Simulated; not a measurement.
```yaml
crystal:
  periodic: [false, false, false]
  atoms:
    - {symbol: Ni, position_ang: [-0.340407, -0.344890, -0.003114]}
    - {symbol: N, position_ang: [1.538065, -0.277861, -0.101131]}
    - {symbol: C, position_ang: [2.034247, -0.702709, 1.089796]}
    - {symbol: C, position_ang: [2.018849, -1.069619, -1.094982]}
    - {symbol: C, position_ang: [1.845358, 1.026040, -0.344717]}
    - {symbol: C, position_ang: [0.993729, 1.856336, 0.383284]}
    - {symbol: N, position_ang: [-0.302450, 1.532968, 0.119887]}
    - {symbol: C, position_ang: [-0.720193, 2.038649, -1.069579]}
    - {symbol: C, position_ang: [-1.113175, 1.988785, 1.110234]}
    - {symbol: H, position_ang: [3.060001, -0.658135, 1.097621]}
    - {symbol: H, position_ang: [1.731834, -1.665573, 1.230610]}
    - {symbol: H, position_ang: [1.671579, -0.134780, 1.852338]}
    - {symbol: H, position_ang: [3.042202, -1.012332, -1.144296]}
    - {symbol: H, position_ang: [1.621694, -0.775868, -1.985489]}
    - {symbol: H, position_ang: [1.717067, -2.024388, -0.901226]}
    - {symbol: H, position_ang: [1.727031, 1.189977, -1.344217]}
    - {symbol: H, position_ang: [2.828438, 1.225995, -0.127099]}
    - {symbol: H, position_ang: [1.181676, 2.844843, 0.180083]}
    - {symbol: H, position_ang: [1.147278, 1.728151, 1.383211]}
    - {symbol: H, position_ang: [-0.690811, 3.064956, -1.063378]}
    - {symbol: H, position_ang: [-1.676685, 1.724101, -1.226322]}
    - {symbol: H, position_ang: [-0.137656, 1.694576, -1.829724]}
    - {symbol: H, position_ang: [-1.071833, 3.012149, 1.173537]}
    - {symbol: H, position_ang: [-2.060899, 1.675291, 0.901123]}
    - {symbol: H, position_ang: [-0.824100, 1.584323, 1.998984]}
    - {symbol: S, position_ang: [-2.345404, -0.366283, -0.200603]}
    - {symbol: C, position_ang: [-2.963093, -1.037141, 1.212250]}
    - {symbol: H, position_ang: [-2.526200, -1.944598, 1.372616]}
    - {symbol: H, position_ang: [-3.969330, -1.156314, 1.092013]}
    - {symbol: H, position_ang: [-2.804986, -0.438653, 2.025334]}
    - {symbol: S, position_ang: [-0.335144, -2.352827, 0.165711]}
    - {symbol: C, position_ang: [-0.967983, -2.955657, -1.270934]}
    - {symbol: H, position_ang: [-1.878913, -2.530095, -1.441815]}
    - {symbol: H, position_ang: [-1.073617, -3.965620, -1.170952]}
    - {symbol: H, position_ang: [-0.356161, -2.773817, -2.069053]}
basis:
  gaussian: {orbitals: aug-cc-pVDZ, fitting: {mean_field: def2-universal-jkfit}, final_grid: {core_spheres: 8, valence_spheres: 7, degree: 23}}
total_charge: 1
magnetization: {spin_polarized: false, initial_magnetization: 1}
hamiltonian: {xc: {name: SPW92}}
scf: {lower_state_search: off}
output: {forces: true}
```

```sh
$ dft run in.yaml --threads 2 --pin off --events-out ev --progress --plain --max-ram 32768MiB --backend cuda --devices 0, --max-vram 18GiB
```

It prints (some lines left out):

```
Functional definition: SPW92
1670 factors; integrals over basis functions are off by at most 1.9e-1 eV
mean field evaluation 1: about -74002.0413 eV, gradient 2.1e2 eV
mean field evaluation 2: about -74002.0207 eV, gradient 2.1e2 eV
mean field evaluation 4: about -73951.8617 eV, gradient 2.6e2 eV
mean field evaluation 8: about -74085.4404 eV, gradient 3.7e1 eV
mean field evaluation 16: about -74090.1133 eV, gradient 4.5e-1 eV
mean field -74090.11418105 eV, -2722.7614760704 hartree, gradient 3.1e-6 eV, S^2 0.750000; 0 other end points of the search recorded, 0 dependent functions left out
reference -74090.11436576 eV, -2722.7614828584 hartree; 72, 71 occupied and 469, 470 virtual orbitals, 1670 factors
Total energy: -74090.11436576 eV, -2722.7614828584 hartree
Atom 0 at    -0.340407    -0.344890    -0.003114 Å, force    -0.255924    -0.258707    -0.001335 eV/Å
Atom 1 at     1.538065    -0.277861    -0.101131 Å, force    -2.334252    -0.335141     0.114550 eV/Å
Atom 2 at     2.034247    -0.702709     1.089796 Å, force     0.300799    -0.111956     0.871768 eV/Å
Atom 3 at     2.018849    -1.069619    -1.094982 Å, force     0.291395    -0.430882    -0.729485 eV/Å
Atom 4 at     1.845358     1.026040    -0.344717 Å, force     0.671540     0.910149    -0.270785 eV/Å
Atom 5 at     0.993729     1.856336     0.383284 Å, force     0.896374     0.681779     0.289798 eV/Å
Atom 6 at    -0.302450     1.532968     0.119887 Å, force    -0.298592    -2.337786    -0.148640 eV/Å
Atom 7 at    -0.720193     2.038649    -1.069579 Å, force    -0.105967     0.310352    -0.868840 eV/Å
Atom 8 at    -1.113175     1.988785     1.110234 Å, force    -0.443618     0.275539     0.728131 eV/Å
Atom 9 at     3.060001    -0.658135     1.097621 Å, force     3.519017     0.097785     0.068158 eV/Å
Atom 10 at     1.731834    -1.665573     1.230610 Å, force    -0.817286    -3.495995     0.812901 eV/Å
Atom 11 at     1.671579    -0.134780     1.852338 Å, force    -1.206420     1.940556     2.957911 eV/Å
Atom 12 at     3.042202    -1.012332    -1.144296 Å, force     3.539527     0.078036    -0.253607 eV/Å
Atom 13 at     1.621694    -0.775868    -1.985489 Å, force    -1.310050     0.908105    -3.381997 eV/Å
Atom 14 at     1.717067    -2.024388    -0.901226 Å, force    -0.692928    -3.535557     0.459574 eV/Å
Atom 15 at     1.727031     1.189977    -1.344217 Å, force    -0.272590     0.720805    -3.653663 eV/Å
Atom 16 at     2.828438     1.225995    -0.127099 Å, force     3.441445     0.654929     0.621100 eV/Å
Atom 17 at     1.181676     2.844843     0.180083 Å, force     0.611573     3.458404    -0.570584 eV/Å
Atom 18 at     1.147278     1.728151     1.383211 Å, force     0.679591    -0.308134     3.658466 eV/Å
Atom 19 at    -0.690811     3.064956    -1.063378 Å, force     0.046814     3.520633    -0.020350 eV/Å
Atom 20 at    -1.676685     1.724101    -1.226322 Å, force    -3.473058    -0.857621    -0.867340 eV/Å
Atom 21 at    -0.137656     1.694576    -1.829724 Å, force     1.993866    -1.138094    -2.948856 eV/Å
Atom 22 at    -1.071833     3.012149     1.173537 Å, force     0.021453     3.536167     0.300417 eV/Å
Atom 23 at    -2.060899     1.675291     0.901123 Å, force    -3.519493    -0.740101    -0.510866 eV/Å
Atom 24 at    -0.824100     1.584323     1.998984 Å, force     0.887034    -1.340797     3.374699 eV/Å
Atom 25 at    -2.345404    -0.366283    -0.200603 Å, force    -0.841003     1.507165    -2.764552 eV/Å
Atom 26 at    -2.963093    -1.037141     1.212250 Å, force    -0.160481     0.482570    -0.835667 eV/Å
Atom 27 at    -2.526200    -1.944598     1.372616 Å, force     1.702196    -3.513520     0.772814 eV/Å
Atom 28 at    -3.969330    -1.156314     1.092013 Å, force    -3.600855    -0.451086    -0.294957 eV/Å
Atom 29 at    -2.804986    -0.438653     2.025334 Å, force     0.671745     2.003734     2.902814 eV/Å
Atom 30 at    -0.335144    -2.352827     0.165711 Å, force     1.466223    -0.864278     2.786510 eV/Å
Atom 31 at    -0.967983    -2.955657    -1.270934 Å, force     0.464835    -0.166851     0.841255 eV/Å
Atom 32 at    -1.878913    -2.530095    -1.441815 Å, force    -3.522654     1.658871    -0.812728 eV/Å
Atom 33 at    -1.073617    -3.965620    -1.170952 Å, force    -0.400011    -3.612125     0.221979 eV/Å
Atom 34 at    -0.356161    -2.773817    -2.069053 Å, force     2.049756     0.753050    -2.848593 eV/Å
Dipole moment:     0.473876     0.480878     0.006048 e Å
Checks for a lower state left out: stability, starts, cluster_reference, orbital_swaps, neighbouring_geometries, increment
```

It took 12 s on 2 threads of AMD EPYC 7R13 on a shared host and a share (18 GiB) of an NVIDIA H100 80GB HBM3, peak host memory 1 GiB.

With spin_polarized false and unpaired electrons the run is restricted open-shell.

The dipole of an ion depends on the origin.
